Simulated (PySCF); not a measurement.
Species: [RuCp(CO)2(NH3)]+, C7H8NO2Ru (charge +1 and singlet state).
Bonds: Ru1–C2, Ru1–C3, Ru1–C4, Ru1–C5, Ru1–C6, Ru1–C12, Ru1–C14, Ru1–N16, C2–C3, C2–C6, C3–C4, C4–C5, C5–C6, C12–O13, C14–O15. Hydrogens: H7 on C2; H8 on C3; H9 on C4; H10 on C5; H11 on C6; H17, H18, H19 on N16.

Computed by this run: PBE0-D3(BJ)/def2-SVP geometry optimisation, gas phase, def2 core potentials past Kr in PySCF; density fitting, grid level 1; the optimiser is geomeTRIC in internal coordinates, started from a GFN2-xTB structure with every atom displaced at random (about 0.03 Å).

Step 0: E = -15526.6757 eV
```
atom  x, y, z in Å  |  force x, y, z in eV/Å
Ru1     0.1942    0.1346   -0.4508   -3.246   1.887  -0.324
C2      0.7933    1.1487    1.4153    0.266   1.917   0.218
C3      1.2081   -0.2023    1.4213   10.060   3.473   1.385
C4      0.2439   -1.0280    1.3773   -8.932  -4.762   0.455
C5     -1.0429   -0.2269    1.3555    1.607   0.655   0.762
C6     -0.6329    1.1497    1.4479    0.190  -2.033   0.157
H7      1.4530    2.0280    1.6136   -0.520  -0.696  -0.478
H8      2.3400   -0.4917    1.5814   -2.274   0.550  -0.560
H9      0.1458   -2.0918    1.5898    0.635  -0.166  -0.401
H10    -2.0531   -0.5692    1.5734   -0.061  -0.255  -0.445
H11    -1.2870    1.9868    1.6311   -0.272   0.488  -0.378
C12     1.6891    0.1814   -1.5141   -7.201  -0.508   5.054
O13     2.5672    0.2120   -2.1296    8.584   0.352  -5.941
C14    -0.6228    1.5938   -1.5035    2.759  -4.874   2.864
O15    -1.0132    2.4428   -2.0796   -2.013   3.980  -2.512
N16    -0.8750   -1.3369   -1.6563    1.065  -0.766  -0.456
H17    -1.8609   -1.3978   -1.4447   -0.486   0.091   0.225
H18    -0.4866   -2.2749   -1.4592   -0.232   0.443  -0.033
H19    -0.8228   -1.2650   -2.6842    0.070   0.222   0.408
```

Task: Estimate the geometry and energy of step 1. (The exact step hangs on the optimiser's Hessian estimate; all steps are aligned on step 0, rigid shifts and turns removed.)

Result: E = -15528.1262 eV, largest force 2.263 eV/Å
```
atom  x, y, z in Å  |  force x, y, z in eV/Å
Ru1     0.1718    0.1422   -0.4382   -0.846   0.874  -0.502
C2      0.8035    1.1726    1.4107   -0.274  -0.626   0.138
C3      1.2585   -0.1948    1.4440    1.218   0.700   0.360
C4      0.1758   -1.0579    1.4144   -2.210  -0.286   0.391
C5     -1.0458   -0.2372    1.3857    1.102   0.023   0.538
C6     -0.6269    1.1164    1.4422   -0.011  -0.059   0.198
H7      1.4353    2.0468    1.5427   -0.008   0.126  -0.192
H8      2.3050   -0.4665    1.5393    0.182  -0.185  -0.124
H9      0.0914   -2.1323    1.5774    0.556  -0.092  -0.280
H10    -2.0645   -0.5858    1.5544   -0.029  -0.065  -0.351
H11    -1.2968    1.9690    1.5666    0.017   0.067  -0.334
C12     1.7212    0.1829   -1.5485   -1.532  -0.327   1.098
O13     2.6458    0.2195   -2.1877    1.369   0.126  -0.902
C14    -0.5986    1.5472   -1.4624    0.824  -1.120   0.544
O15    -1.0248    2.4234   -2.0289   -0.596   0.981  -0.544
N16    -0.8656   -1.3203   -1.6306    0.250  -0.352  -0.090
H17    -1.8604   -1.3746   -1.4042    0.024   0.082   0.000
H18    -0.4811   -2.2495   -1.4473   -0.034  -0.005   0.013
H19    -0.8064   -1.2077   -2.6450   -0.002   0.138   0.036
```

The energy changes by -1.4505 eV. The first-order estimate −F·Δx gives -2.5805 eV and the mean of the old and new forces, exact on a quadratic surface, -1.4963 eV. The step makes an angle of 62° with the force vector and moves no atom by more than 0.098 Å.

The cost below is that of the whole optimisation. The run took 9.8 min wall on one thread of an Arm Neoverse V1, no GPU, shared host with 32 logical CPUs at a one-minute load of 11, and the process peaked at 1.1 GiB of memory.
